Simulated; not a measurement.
Reaction (formal exchange of groups at the Si–C bond): `Cl[SiH2]C1=CS1` + `C[SiH2][SiH2]O` → `O[SiH2][SiH2][SiH2]Cl` + `CC1=CS1`

Calculated with an electronic-structure code (gas phase, PBE0-D4/def2-TZVP geometries, no zero-point term in ΔE). CCSD(T)/CBS adds triple-zeta CCSD(T) − MP2 to the extrapolated MP2 energy (def2 sets, frozen cores). Functionals use def2-TZVPP. B3LYP here is the variant with VWN-RPA as its local correlation; programs differ in this. One conformer a species, not always the lowest.

| level | ΔE (kJ/mol) | difference from CCSD(T)/CBS |
| --- | --- | --- |
| PBE-D4 | 23.2 | -16.6 |
| r2SCAN-D4 | 34.4 | -5.4 |
| PBE0-D4 | 24.8 | -15.0 |
| B3LYP-D4 | 36.1 | -3.7 |
| ωB97X-V | 32.5 | -7.3 |
| ωB97M-V | 40.7 | 0.9 |
| B2PLYP | 40.8 | 1.0 |
| PBE | 22.8 | -17.0 |
| r2SCAN | 34.3 | -5.5 |
| PBE0 | 24.5 | -15.3 |
| B3LYP | 35.5 | -4.3 |
| HF/def2-TZVPP | 41.1 | 1.3 |
| MP2/def2-TZVPP | 47.0 | 7.2 |
| SCS-MP2/def2-TZVPP | 47.0 | 7.2 |
| CCSD/def2-TZVPP | 39.8 | 0.0 |
| CCSD(T)/def2-TZVPP | 40.3 | 0.5 |
| HF/def2-QZVPP | 41.5 | 1.7 |
| MP2/def2-QZVPP | 46.9 | 7.1 |
| SCS-MP2/def2-QZVPP | 46.8 | 7.0 |
| HF/CBS(def2) | 41.6 | 1.8 |
| MP2/CBS(def2) | 46.6 | 6.8 |
| CCSD/CBS(def2) | 39.4 | -0.4 |
| CCSD(T)/CBS | 39.8 | 0 |

Largest T1 diagnostic among the species: 0.012.

CCSD(T)/CBS has its own doubt, a few kJ/mol and more with outer-core shells, so smaller differences from it don't rank the levels.

Wall times of runs on species here (8 to 12 atoms): PBE-D4/def2-TZVPP single point (4 runs), 2.1 to 4 s each; B3LYP-D4/def2-TZVPP single point (4 runs), 3.2 to 8 s each; MP2/def2-QZVPP single point (4 runs), 17 to 35 s each; PBE0-D4/def2-TZVP vibrational analysis (3 runs), 80 s to 3.8 min each. They ran on 2 to 4 threads of various Arm Neoverse and Intel Xeon processors. The hosts were shared with other jobs. The program was a development build.
